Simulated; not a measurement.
Correlation energies from several functionals, in hartree. Species: K16+ [He] 2s1; Kr3+ [Ar] 3d10 4s2 4p3; Rg [Rn] 5f14 6d10 7s1. All-electron calculation, non-relativistic Kohn-Sham, PBE, spin-polarised, spherical densities, point nucleus. Program: a radial shooting solver on a logarithmic mesh with Libxc functionals. Every spin shell is full or empty, so the densities are truly spherical. Functionals are evaluated on that one density, not self-consistently.

functional       K16+     Kr3+       Rg
PW92         -0.29003  -3.0856  -12.087
PZ           -0.28984  -3.0796  -12.103
Wigner       -0.11812  -1.6971  -6.0209
PBE         -0.058735  -1.6290  -7.3495
PBEsol      -0.077304  -1.8655  -8.1628
PW91        -0.081168  -1.7747  -7.8488
OP (B88)    -0.087543  -1.5618  -6.1180
TPSS        -0.057080  -1.6322  -7.3429
SCAN        -0.061070  -1.6334  -7.4014
B95          -0.10376  -1.9797  -9.1889
Tao-Mo      -0.041455  -1.5580  -7.2214

Run times: 3 timed runs behind this took 0.06 to 0.35 s of wall time each, on one thread (processor not recorded).
